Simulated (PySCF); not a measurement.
Finite-field polarisability of Fr⁻ (francium, charge -1)

[Rn] 7s2, closed-shell 1S. Calculation: PySCF 2.14, in aug-cc-pwCVTZ-X2C with one added diffuse shell each of s, p, d, f type (13s12p10d6f, 141 functions); scalar relativity by spin-free X2C-1e. Frozen: [Xe] 4f14 5d10. Energy changes in a uniform field (μhartree):

```
axis   F (au)        HF       MP2      CCSD   CCSD(T)
   x  0.00025  -105.188   -43.326   -64.111   -61.124
   x   0.0005  -447.921  -186.747  -262.208  -250.720
```

(1) Derive α along x at CCSD(T) from the two fields.

(2) And the mean polarisability at each level?

Answers

(1) With ΔE = −αF²/2 − γF⁴/24, α = −(16 ΔE(F) − ΔE(2F))/(6F²) = 1939 bohr³.

(2) HF 3294, MP2 1351, CCSD 2036, CCSD(T) 1939 bohr³.

Run time: the PySCF run behind this needed 98 s of wall time on 2 threads of Arm Neoverse N1. The host was shared with other jobs, which can slow a run. Work shared with other runs, such as the integrals, isn't counted.
